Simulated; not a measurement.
Cl4Ga, charge +1, singlet, geometry from GFN2-xTB of the parent state (such geometries of metal compounds can be far from the true shape) (a state made from the parent by changing its charge); PBE0/cc-pVDZ run with an electronic-structure code.

Input for the program:
Input:
```yaml
crystal:
  periodic: [false, false, false]
  atoms:
    - {symbol: Ga, position_ang: [0.00000000, 0.00000000, -0.00000000]}
    - {symbol: Cl, position_ang: [1.71278737, -0.59908363, -1.19330116]}
    - {symbol: Cl, position_ang: [0.65537446, 0.49189976, 2.01122558]}
    - {symbol: Cl, position_ang: [-0.93767909, 1.73912871, -0.90149802]}
    - {symbol: Cl, position_ang: [-1.43048275, -1.63194484, 0.08357359]}
basis:
  gaussian:
    orbitals: cc-pVDZ
hamiltonian:
  xc: pbe0
total_charge: 1
```

**Question.** What does the program print? Leave out banner, timings and long lists.

**Answer.** 
```
Functional definition: PBE0
1100 factors; integrals over basis functions are off by at most 3.5e-4 eV
mean field evaluation 1: about -102433.8922 eV, gradient 2.4e1 eV
mean field evaluation 2: about -102423.8590 eV, gradient 5.4e1 eV
mean field evaluation 4: about -102430.4442 eV, gradient 3.0e1 eV
mean field evaluation 8: about -102435.8652 eV, gradient 5.4e0 eV
mean field evaluation 16: about -102436.0310 eV, gradient 8.6e-4 eV
mean field evaluation 32: about -102435.9729 eV, gradient 3.7e-3 eV
mean field evaluation 64: about -102435.5772 eV, gradient 9.3e0 eV
mean field evaluation 96: about -102435.4467 eV, gradient 1.6e0 eV
mean field evaluation 128: about -102436.0310 eV, gradient 7.2e-2 eV
mean field evaluation 160: about -102435.9791 eV, gradient 1.1e0 eV
mean field -102436.03101421 eV, -3764.4547061366 hartree, gradient 2.7e-6 eV, S^2 0.000000; 15 other end points of the search recorded, 0 dependent functions left out
reference -102436.03103983 eV, -3764.4547070780 hartree; 49, 49 occupied and 50, 50 virtual orbitals, 1100 factors
Total energy: -102436.03103983 eV, -3764.4547070780 hartree
```
